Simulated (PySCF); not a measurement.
These 2 structures share the formula C2H6AlN. Method used: PBE0-D3(BJ)/def2-SVP geometry optimisation, gas phase in PySCF. Energies are electronic, without zero-point or thermal terms, for one conformer each. No frequencies were run at this level. Point groups hold within 0.08 Å.

Question: Rank from lowest to highest electronic energy at this level (kcal/mol).
A. `CC#[N+][AlH3-]`
B. `C#[C][AlH2-][NH3+]`

Answer: A (0.0), B (7.8).

As drawn, the higher has an N–H bond, which the lower lacks.

```json
{"SMILES": "CC#[N+][AlH3-]", "E (Eh)": "-376.52867", "E rel (kcal/mol)": "0.0", "dipole (D)": "8.40", "point group": "–", "A, B, C (MHz)": "46694, 1976, 1976"}
{"SMILES": "C#[C][AlH2-][NH3+]", "E (Eh)": "-376.51621", "E rel (kcal/mol)": "7.8", "dipole (D)": "5.63", "point group": "Cs", "A, B, C (MHz)": "10172, 3244, 2591"}
```

How do the relative energies change in single points at PBE0/pcSseg-1 (no added dispersion term) on the same geometries?

| SMILES | PBE0-D3(BJ)/def2-SVP (kcal/mol) | PBE0/pcSseg-1 (kcal/mol) | shift |
| --- | --- | --- | --- |
| CC#[N+][AlH3-] | 0.0 | 0.0 | 0.0 |
| C#[C][AlH2-][NH3+] | 7.8 | 6.9 | -0.9 |

Each column counts from its own lowest isomer. The order is unchanged; the largest shift is 0.9 kcal/mol.

Wall-clock times with 10 atoms in the input: PBE0/pcSseg-1 NMR shielding (2 runs), 4.5 to 6.5 s each; PBE0-D3(BJ)/def2-SVP geometry optimisation (2 runs), 9.3 to 19 s each. They ran on one thread of Intel Xeon 6975P-C (where recorded). Each time covers all that its run computed. Some hosts were shared with other jobs.
